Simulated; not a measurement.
AlCl2(NCS) (AlCSNCl2). Total charge 0; triplet. Geometry PBE-D4/def2-SVP, that of the neutral singlet; atoms count from 1.

```xyz
6

Al    1.0872    0.4854   -0.2198
Cl    1.8208    1.9829    1.0393
Cl    2.2050   -0.1849   -1.8528
N    -0.5050   -0.2258    0.1018
C    -1.5945   -0.7121    0.3222
S    -3.0135   -1.3456    0.6093
```

At PBE0-D4/def2-TZVP a singlet of charge 0 lies 4.05 eV below the triplet at the same geometry.

Estimate the Mulliken populations from the PBE0/def2-TZVP orbitals of the program.


```csv
atom,charge (e),spin (α − β)
Al1,0.46,0.28
Cl2,-0.23,0.01
Cl3,-0.23,0.01
N4,-0.12,0.39
C5,0.07,0.40
S6,0.06,0.92
```
Mulliken values depend strongly on the basis.

Where does the spin sit?

Summed by element: Al 0.28, Cl 0.01, N 0.39, C 0.40, S 0.92, of 2 unpaired in all. Largest on single atoms: S6 0.92, C5 0.40, N4 0.39.

And the Mayer bond orders between heavy atoms (over 0.3)?

Al1–Cl2 1.21 (2.09 Å); Al1–Cl3 1.21 (2.09 Å); Al1–N4 1.20 (1.77 Å); N4–C5 1.82 (1.21 Å); C5–S6 1.61 (1.58 Å).
